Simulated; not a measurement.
Cost and result for the atomization energy of C2H6F2Si (`CC(F)[SiH2]F`) (11 atoms, 10 bonds).

Cartesian coordinates in Å:
```
C -0.726 -1.131 -0.450
C 0.057 -0.362 0.589
F -0.758 -0.139 1.705
Si 0.723 1.300 -0.013
F -0.459 2.116 -0.719
H -1.575 -0.549 -0.811
H -1.098 -2.068 -0.030
H -0.086 -1.370 -1.304
H 0.906 -0.967 0.938
H 1.232 2.105 1.121
H 1.782 1.063 -1.027
```

The species carries charge 0 and has multiplicity 1. The geometry is a stationary point of PBE0-D4/def2-TZVP. It is one conformer, not always the lowest. Program: an electronic-structure code. All runs use 4 threads of an Arm Neoverse V2 on a shared host. Times are those of one run each, without the atoms' runs, and a repeat can differ threefold. Electronic energies, without spin–orbit coupling; frozen cores. CCSD(T)/CBS adds CCSD(T) − MP2 in def2-TZVPP to the MP2 limit, and its time is that of the two runs behind it. T1 = 0.011. B3LYP takes the VWN-RPA correlation (the form of Gaussian; ORCA's B3LYP/G).

CCSD(T)/CBS is a level of theory with its own doubt, some kJ/mol a heavy atom from the limit and from the frozen cores, so smaller differences don't rank the functionals.

```json
{"level": "PBE-D4/def2-TZVPP (with forces)", "functions": "250", "wall time": "2 s"}
{"level": "PBE0-D4/def2-TZVPP", "functions": "250", "wall time": "2.3 s"}
{"level": "B3LYP-D4/def2-TZVPP (with forces)", "functions": "250", "wall time": "3.5 s"}
{"level": "r2SCAN-D4/def2-TZVPP (with forces)", "functions": "250", "wall time": "3.9 s"}
{"level": "B2PLYP/def2-TZVPP", "functions": "250", "wall time": "4.2 s"}
{"level": "ωB97X-V/def2-TZVPP", "functions": "250", "wall time": "6 s"}
{"level": "ωB97M-V/def2-TZVPP (with forces)", "functions": "250", "wall time": "9 s"}
{"level": "MP2/def2-QZVPP", "functions": "478", "wall time": "16 s"}
{"level": "CCSD(T)/def2-TZVPP", "functions": "250", "wall time": "2.2 min"}
{"level": "CCSD(T)/CBS(def2)", "functions": "–", "wall time": "2.4 min"}
```

(1) What atomization energy does each give, and how far from CCSD(T)/CBS? (Best estimate.)

Results:

(1) The calculation gave: 
| level | atomization (kcal/mol) | difference from CCSD(T)/CBS | per bond |
| --- | --- | --- | --- |
| PBE-D4/def2-TZVPP (with forces) | 995.6 | 11.3 | 1.1 |
| PBE0-D4/def2-TZVPP | 979.5 | -4.8 | -0.5 |
| B3LYP-D4/def2-TZVPP (with forces) | 980.7 | -3.6 | -0.4 |
| r2SCAN-D4/def2-TZVPP (with forces) | 983.8 | -0.5 | 0.0 |
| B2PLYP/def2-TZVPP | 972.5 | -11.8 | -1.2 |
| ωB97X-V/def2-TZVPP | 985.9 | 1.6 | 0.2 |
| ωB97M-V/def2-TZVPP (with forces) | 984.8 | 0.5 | 0.0 |
| MP2/def2-QZVPP | 990.3 | 6.0 | 0.6 |
| CCSD(T)/def2-TZVPP | 959.6 | -24.7 | -2.5 |
| CCSD(T)/CBS(def2) | 984.3 | 0.0 | 0.0 |

From PBE to PBE0 (25 % exact exchange), in def2-TZVPP and without D4, the atomization energy moves by −15.3 kcal/mol: exact exchange takes away binding that semilocal exchange gives to molecules. In def2-TZVPP, CCSD(T) changes the Hartree–Fock value by +224.3 kcal/mol (the triples alone add +12.0 kcal/mol) and MP2 changes it by +240.3 kcal/mol; breaking electron pairs costs correlation energy, which Hartree–Fock lacks. The D4 term adds +7.4 kcal/mol with B3LYP and +3.9 kcal/mol with PBE0; it sums over pairs of atoms, weighted by their polarisabilities, and B3LYP, whose exchange is more repulsive, gets the larger term.
